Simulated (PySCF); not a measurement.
Job file and geometry (Å, from PBE0-D3(BJ)/def2-SVP) of an NMR shielding run on `N#CCO[Si@H]1CC[SiH2]N1`, C4H10N2OSi2, GIAO PBE0/pcSseg-1 NMR shielding, non-relativistic, gas phase (PySCF 2.14.0, density-fitted response routines); density fitting, a coarse starting grid and PySCF grid level 2 are the driver's defaults:

```
$ OMP_NUM_THREADS=1 python probes_run.py task.json out

{"job": {"kind": "nmr", "xc": "PBE0", "basis": "pcSseg-1"}, "charge": 0, "multiplicity": 1}
N      3.547063     1.202118    -1.081658
C      2.802319     0.797293    -0.295279
C      1.855532     0.292320     0.708447
O      0.588181     0.137176     0.167668
Si    -0.859028     0.619335     0.878225
C     -2.139043     0.728360    -0.488465
C     -3.485477     0.167560     0.010168
Si    -3.136879    -1.173964     1.299803
N     -1.597170    -0.578291     1.885441
H      1.875816     1.001578     1.559957
H      2.248820    -0.670668     1.083399
H     -0.496885     1.853664     1.643541
H     -2.234788     1.745456    -0.900815
H     -1.732363     0.105827    -1.304625
H     -4.115195    -0.192521    -0.818819
H     -4.062683     0.958300     0.518573
H     -4.161049    -1.226408     2.389376
H     -3.051451    -2.547347     0.705849
H     -1.171181    -0.930791     2.735280
```

**Question.** Write the output of this run.

**Answer.** 
```
coarse grid: 17008 points
cycle   1  E = -921.3199825022  dE =  1.068e+00  |g| = 8.647e-01  |ddm| = 4.046e+00
cycle   2  E = -921.0361787939  dE =  2.838e-01  |g| = 1.460e+00  |ddm| = 1.870e+00
cycle   3  E = -921.4594459745  dE = -4.233e-01  |g| = 2.503e-01  |ddm| = 1.272e+00
cycle   4  E = -921.4709219183  dE = -1.148e-02  |g| = 9.436e-02  |ddm| = 2.003e-01
cycle   5  E = -921.4726955063  dE = -1.774e-03  |g| = 2.325e-02  |ddm| = 8.425e-02
cycle   6  E = -921.4728040889  dE = -1.086e-04  |g| = 6.150e-03  |ddm| = 2.368e-02
cycle   7  E = -921.4728125287  dE = -8.440e-06  |g| = 1.537e-03  |ddm| = 6.595e-03
final grid: 155600 points
cycle   8  E = -921.5319893319  dE = -1.713e-05  |g| = 1.246e-02  |ddm| = 2.383e-02
cycle   9  E = -921.5319478192  dE =  4.151e-05  |g| = 1.923e-02  |ddm| = 2.325e-02
cycle  10  E = -921.5320197328  dE = -7.191e-05  |g| = 1.687e-03  |ddm| = 1.481e-02
cycle  11  E = -921.5320203094  dE = -5.766e-07  |g| = 5.935e-04  |ddm| = 1.559e-03
cycle  12  E = -921.5320203728  dE = -6.342e-08  |g| = 2.400e-04  |ddm| = 5.013e-04
cycle  13  E = -921.5320203845  dE = -1.165e-08  |g| = 4.569e-05  |ddm| = 1.803e-04
cycle  14  E = -921.5320203849  dE = -4.623e-10  |g| = 1.327e-05  |ddm| = 4.466e-05
converged SCF energy = -921.5320203849

GIAO shielding tensors (ppm)
atom      isotropic    diamagn.    paramagn.     s11        s22        s33       span
  0 N      -44.299     339.493    -383.792   -212.673   -202.107    281.883    494.556
  1 C       62.001     260.249    -198.248    -55.164    -52.998    294.164    349.328
  2 C      132.386     238.947    -106.561    109.333    112.776    175.050     65.718
  3 O      278.855     405.008    -126.153    199.619    300.096    336.850    137.232
  4 Si     343.331     883.094    -539.763    306.110    342.674    381.210     75.100
  5 C      177.217     259.202     -81.985    166.403    176.244    189.005     22.602
  6 C      179.657     249.675     -70.018    167.708    177.648    193.614     25.907
  7 Si     372.352     878.374    -506.022    334.387    356.049    426.621     92.234
  8 N      225.573     326.961    -101.388    187.224    227.062    262.434     75.210
  9 H       27.113      26.773       0.340     22.441     27.550     31.349      8.908
 10 H       26.836      26.510       0.326     21.379     26.741     32.388     11.009
 11 H       26.213      30.456      -4.243     22.573     24.823     31.244      8.670
 12 H       30.065      32.735      -2.670     24.497     28.302     37.397     12.900
 13 H       30.375      35.983      -5.608     25.225     29.031     36.869     11.643
 14 H       30.208      27.409       2.800     24.861     27.342     38.422     13.560
 15 H       30.431      27.293       3.138     25.432     27.674     38.187     12.755
 16 H       26.450      26.193       0.257     23.126     23.866     32.358      9.232
 17 H       26.385      28.101      -1.715     22.868     23.925     32.362      9.493
 18 H       30.518      31.775      -1.257     22.472     27.311     41.770     19.298
```

**Question.** Turn these shieldings into chemical shifts. Shifts are taken against calculated references (same method and geometry level): ¹⁵N (σ = 265.67 ppm) against NH3; ¹³C (σ = 184.41 ppm) and ²⁹Si (σ = 351.99 ppm) and ¹H (σ = 31.27 ppm) against TMS; ¹⁷O (σ = 334.56 ppm) against H2O.

**Answer.** Averaging equivalent atoms: N 0: 310.0; N 8: 40.1; C 1: 122.4; C 2: 52.0; C 5: 7.2; C 6: 4.8; O 3: 55.7; Si 4: 8.7; Si 7: -20.4; H 11: 5.05; H 17: 4.88; H 16: 4.82; H 10: 4.43; H 9: 4.15; H 12: 1.20; H 14: 1.06; H 13: 0.89; H 15: 0.84; H 18: 0.75 ppm. Experimental scales use liquid or dissolved standards, which lie at an offset from isolated NH3 (liquid NH3: subtract about 20 ppm) and H2O (liquid H2O: subtract about 36 ppm). Unscaled 15N shifts of sp2 nitrogen come out 20 to 40 ppm too high even then.

Size and cost of the density-fitted run: 217 basis functions, 36 s wall time on 1 thread of an Arm Neoverse V2, shared host; peak memory 0.94 GiB.
